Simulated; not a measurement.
All-electron atom: Cm XVIII in [Xe] 4f14 5d10 6s1. Method: scalar-relativistic Kohn-Sham, PBE, spin-unpolarised, spherical densities, point nucleus; computed with a radial shooting solver on a logarithmic mesh with Libxc functionals.

Unscreened Slater integrals over Kohn-Sham orbitals (eV).

| integral | value |
|---|---|
| F0(6s,6s) | 21.560 |
| F0(6s,5d) | 24.744 |
| G2(6s,5d) | 4.3524 |
| F0(6s,5p) | 25.385 |
| G1(6s,5p) | 2.6542 |
| F0(6s,5s) | 25.930 |
| G0(6s,5s) | 1.6535 |
| F0(5d,5d) | 32.235 |
| F2(5d,5d) | 17.201 |
| F4(5d,5d) | 11.837 |
| F0(5d,5p) | 33.979 |
| F2(5d,5p) | 17.972 |
| G1(5d,5p) | 22.539 |
| G3(5d,5p) | 14.323 |
| F0(5d,5s) | 35.416 |
| G2(5d,5s) | 15.974 |
| F0(5p,5p) | 36.155 |
| F2(5p,5p) | 19.542 |
| F0(5p,5s) | 38.012 |
| G1(5p,5s) | 25.081 |
| F0(5s,5s) | 40.344 |

The run behind this needed 0.2 s of wall time on one thread (processor not recorded).
